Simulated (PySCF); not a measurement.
C2H4NO, charge -1, singlet, at a GFN2-xTB geometry (a state made from the parent by changing its charge) (in this run its highest filled SCF level lies above zero, so its values depend strongly on the basis, on diffuse functions most of all); CCSD(T)/STO-3G (PySCF).

The PySCF input:
```python
from pyscf import gto, scf, cc

mol = gto.Mole()
mol.atom = '''
    C    -1.444879   -0.187095   -0.023991
    N    -0.227818   -0.422264   -0.760120
    C     0.865417    0.001236   -0.199836
    O     1.084768    0.587142    0.878772
    H    -2.132934    0.436778   -0.616608
    H    -1.958683   -1.141530    0.172275
    H    -1.269454    0.314972    0.939967
    H     1.754431   -0.236350   -0.862011
'''
mol.basis = 'sto-3g'
mol.charge = -1
mol.spin = 0
mol.verbose = 4
mol.build()

mf = scf.RHF(mol)
mf.kernel()

mycc = cc.CCSD(mf, frozen=4)
mycc.kernel()
et = mycc.ccsd_t()
print('E(CCSD(T)) = %.10f' % (mycc.e_tot + et))
```

Q: What does PySCF print? Leave out banner, timings and long lists.

A: 
```
PySCF version 2.14.0

[INPUT] verbose = 4
[INPUT] num. atoms = 8
[INPUT] num. electrons = 32
[INPUT] charge = -1
[INPUT] spin (= nelec alpha-beta = 2S) = 0
[INPUT] symmetry False subgroup None
[INPUT] Mole.unit = angstrom
[INPUT] Symbol           X                Y                Z      unit          X                Y                Z       unit  Magmom
[INPUT]  1 C     -1.444879000000  -0.187095000000  -0.023991000000 AA   -2.730425593135  -0.353558309276  -0.045336419454 Bohr   0.0
[INPUT]  2 N     -0.227818000000  -0.422264000000  -0.760120000000 AA   -0.430513626246  -0.797963312263  -1.436418621804 Bohr   0.0
[INPUT]  3 C      0.865417000000   0.001236000000  -0.199836000000 AA    1.635401113543   0.002335701490  -0.377635309829 Bohr   0.0
[INPUT]  4 O      1.084768000000   0.587142000000   0.878772000000 AA    2.049914428692   1.109537576229   1.660638405936 Bohr   0.0
[INPUT]  5 H     -2.132934000000   0.436778000000  -0.616608000000 AA   -4.030661101773   0.825390797235  -1.165220246216 Bohr   0.0
[INPUT]  6 H     -1.958683000000  -1.141530000000   0.172275000000 AA   -3.701374434841  -2.157179062975   0.325552568109 Bohr   0.0
[INPUT]  7 H     -1.269454000000   0.314972000000   0.939967000000 AA   -2.398920387734   0.595210816907   1.776280196129 Bohr   0.0
[INPUT]  8 H      1.754431000000  -0.236350000000  -0.862011000000 AA    3.315394094447  -0.446636769541  -1.628964706362 Bohr   0.0

nuclear repulsion = 113.361451091479
number of shells = 16
number of NR pGTOs = 72
number of NR cGTOs = 24
basis = sto-3g
ecp = {}

******** <class 'pyscf.scf.hf.RHF'> ********
method = RHF
initial guess = minao
damping factor = 0
level_shift factor = 0
DIIS = <class 'pyscf.scf.diis.CDIIS'>
diis_start_cycle = 1
diis_space = 8
diis_damp = 0
SCF conv_tol = 1e-09
SCF conv_tol_grad = None
SCF max_cycles = 50
direct_scf = True
direct_scf_tol = 1e-13
Set gradient conv threshold to 3.16228e-05
Initial guess from minao.
init E= -205.294656584196
  HOMO = -0.216649663986988  LUMO = 0.193960698876646  gap/eV = 11.17328
cycle= 1 E= -204.367308245843  delta_E= 0.927  |g|= 0.62  |ddm|= 3.72
  HOMO = 0.166672235788988  LUMO = 0.665331795854784  gap/eV = 13.56922
cycle= 2 E= -204.48531478592  delta_E= -0.118  |g|= 0.27  |ddm|= 1.14
  HOMO = 0.0995467371165173  LUMO = 0.671224275194635  gap/eV = 15.55614
cycle= 3 E= -204.50520557783  delta_E= -0.0199  |g|= 0.0459  |ddm|= 0.356
  HOMO = 0.0807136389113694  LUMO = 0.657024526746268  gap/eV = 15.68222
cycle= 4 E= -204.506180491296  delta_E= -0.000975  |g|= 0.0211  |ddm|= 0.099
  HOMO = 0.0800724276203539  LUMO = 0.654425147142692  gap/eV = 15.62893
cycle= 5 E= -204.506344467152  delta_E= -0.000164  |g|= 0.00432  |ddm|= 0.0326
  HOMO = 0.0809776869931957  LUMO = 0.655096220026721  gap/eV = 15.62256
cycle= 6 E= -204.506361448713  delta_E= -1.7e-05  |g|= 0.00166  |ddm|= 0.014
  HOMO = 0.0808792973701267  LUMO = 0.65498921437016  gap/eV = 15.62233
cycle= 7 E= -204.506363390992  delta_E= -1.94e-06  |g|= 0.000611  |ddm|= 0.00455
  HOMO = 0.0808022849259054  LUMO = 0.654914857464843  gap/eV = 15.62240
cycle= 8 E= -204.506363697917  delta_E= -3.07e-07  |g|= 0.000134  |ddm|= 0.00226
  HOMO = 0.0808203797446456  LUMO = 0.654912785565145  gap/eV = 15.62185
cycle= 9 E= -204.50636371031  delta_E= -1.24e-08  |g|= 1.15e-05  |ddm|= 0.000487
  HOMO = 0.0808227596591276  LUMO = 0.654918067053717  gap/eV = 15.62193
cycle= 10 E= -204.506363710404  delta_E= -9.38e-11  |g|= 2.7e-06  |ddm|= 3.91e-05
  HOMO = 0.0808227106849928  LUMO = 0.65491789676028  gap/eV = 15.62193
Extra cycle  E= -204.506363710408  delta_E= -4.32e-12  |g|= 1.14e-06  |ddm|= 6.66e-06
converged SCF energy = -204.506363710408

******** <class 'pyscf.cc.ccsd.CCSD'> ********
CC2 = 0
CCSD nocc = 12, nmo = 20
frozen orbitals 4
max_cycle = 50
direct = 0
conv_tol = 1e-07
conv_tol_normt = 1e-05
diis_space = 6
diis_start_cycle = 0
diis_start_energy_diff = 1e+09
Init t2, MP2 energy = -204.712080587635  E_corr(MP2) -0.205716877227048
Init E_corr(CCSD) = -0.205716877227649
cycle = 1  E_corr(CCSD) = -0.22448323585594  dE = -0.0187663586  norm(t1,t2) = 0.0709321
cycle = 2  E_corr(CCSD) = -0.237624779159508  dE = -0.0131415433  norm(t1,t2) = 0.0240982
cycle = 3  E_corr(CCSD) = -0.239899547827619  dE = -0.00227476867  norm(t1,t2) = 0.0107862
cycle = 4  E_corr(CCSD) = -0.242439479488328  dE = -0.00253993166  norm(t1,t2) = 0.00485829
cycle = 5  E_corr(CCSD) = -0.242425874517652  dE = 1.36049707e-05  norm(t1,t2) = 0.00104074
cycle = 6  E_corr(CCSD) = -0.242344648979023  dE = 8.12255386e-05  norm(t1,t2) = 0.000337051
cycle = 7  E_corr(CCSD) = -0.242341817485998  dE = 2.83149302e-06  norm(t1,t2) = 8.45528e-05
cycle = 8  E_corr(CCSD) = -0.242341795065337  dE = 2.24206609e-08  norm(t1,t2) = 2.59927e-05
cycle = 9  E_corr(CCSD) = -0.242341836295482  dE = -4.12301453e-08  norm(t1,t2) = 1.09721e-05
cycle = 10  E_corr(CCSD) = -0.242341798216414  dE = 3.80790679e-08  norm(t1,t2) = 2.2485e-06
CCSD converged
E(CCSD) = -204.7487055086245  E_corr = -0.2423417982164141
CCSD(T) correction = -0.00977216098613721
E(CCSD(T)) = -204.7584776696
```
